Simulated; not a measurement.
Values are calculated unless marked as measured or tabulated.
Neutral moscovium inside a hard spherical wall (all orbitals vanish at R), configuration held at [Rn] 5f14 6d10 7s2 7p3 and not refilled when levels cross. Level of theory: scalar-relativistic Kohn-Sham, r2SCAN, spin-unpolarised, spherical densities, finite nucleus; meta-GGA in the generalised Kohn-Sham scheme; Fermi nuclear charge, rms radius 6.1 fm (estimated from 0.836 A^(1/3) + 0.57 fm) (a radial shooting solver on a logarithmic mesh with Libxc functionals). Eigenvalues in eV, with the zero of energy where the potential of the charges vanishes at infinity; a dash marks a level that is unbound or too diffuse for the functional's potential to be trusted. A positive occupied level is held by the wall or, in an anion where self-interaction has pushed it up, behind a barrier. The pressure on the wall is -dE/dV.

| R (bohr) | E (hartree) | kinetic (hartree) | e(6p) | e(6d) | e(7s) | e(7p) | e(7d, empty) | e(6f, empty) | pressure (GPa) |
|---|---|---|---|---|---|---|---|---|---|
| free | -50433.1954 | 68448.874 | -87.855 | -22.454 | -19.085 | -4.303 | - | - | 0 |
| 15 | -50433.1954 | 68448.874 | -87.855 | -22.453 | -19.084 | -4.303 | 1.297 | 2.581 | < 0.0001 |
| 8 | -50433.1885 | 68448.925 | -87.509 | -22.113 | -18.777 | -4.016 | 3.793 | 7.555 | 0.280 |
| 7 | -50433.1746 | 68449.009 | -87.081 | -21.697 | -18.409 | -3.626 | 5.219 | 9.345 | 1.10 |
| 6 | -50433.1323 | 68449.233 | -86.208 | -20.856 | -17.683 | -2.724 | 7.856 | 11.965 | 4.63 |
| 3.5 | -50431.6270 | 68456.488 | -75.624 | -11.171 | -8.078 | 13.320 | 39.843 | 31.581 | 475 |
| 2.5 | -50423.6195 | 68491.297 | -51.564 | 13.130 | 24.815 | 65.640 | 118.08 | 70.566 | 7370 |

Timing: 7 timed runs behind this took 0.2 to 0.24 s of wall time each (median 0.22 s), on one thread (processor not recorded).
